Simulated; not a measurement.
Gas-phase electronic energies from the program, PBE0-D4/def2-TZVP geometries. CCSD(T)/CBS adds triple-zeta CCSD(T) − MP2 to the extrapolated MP2 energy (def2 sets, frozen cores). DFT in def2-TZVPP. B3LYP here is the variant with VWN-RPA as its local correlation; programs differ in this. HSE06 is defined as in plane-wave codes. For Se outer-core shells are correlated without core-valence functions, which leaves a few kJ/mol of doubt a bond. Scalar relativity is left out up to krypton. Each species was taken in one conformer, which may not be the lowest.

`C=CB[SeH]` + `CC=N` → `CC(=N)[SeH]` + `BC=C`  (formal exchange of groups at the Se–B bond)

| level | ΔE (kcal/mol) | difference from CCSD(T)/CBS |
| --- | --- | --- |
| revPBE-D4 | 25.1 | -1.8 |
| B3LYP-D4 | 25.4 | -1.5 |
| HSE06-D4 | 26.9 | 0.0 |
| PBE-QIDH | 27.2 | 0.3 |
| BLYP | 25.3 | -1.6 |
| PBE0 | 27.2 | 0.3 |
| HSE06 | 27.2 | 0.3 |
| HF/def2-SVP | 28.3 | 1.4 |
| CCSD/def2-SVP | 29.1 | 2.2 |
| SCS-MP2/def2-QZVPP | 25.7 | -1.2 |
| CCSD(T)/CBS | 26.9 | 0 |

Largest T1 diagnostic among the species: 0.013.

At CCSD(T), def2-SVP lies +2.0 kcal/mol from the extrapolated value and def2-TZVPP −0.0 kcal/mol. From BLYP to BHLYP (50 % exact exchange), in def2-TZVPP and without D4, ΔE moves by +1.4 kcal/mol.

CCSD(T)/CBS has its own doubt, a few kJ/mol and more with outer-core shells, so smaller differences from it don't rank the levels.

Wall-clock times of runs on species here (8 to 9 atoms): revPBE-D4/def2-TZVPP single point (4 runs), 0.85 to 1.8 s each; PBE0-D4/def2-TZVPP single point (4 runs), 1.1 to 2.7 s each; MP2/def2-QZVPP single point (4 runs), 6.5 to 23 s each; PBE0-D4/def2-TZVP vibrational analysis (4 runs), 29 s to 2 min each. They ran on 2 to 4 threads of Arm Neoverse V2 or Intel Xeon Platinum 8488C (where recorded). Some hosts were shared, and the program was a development build.
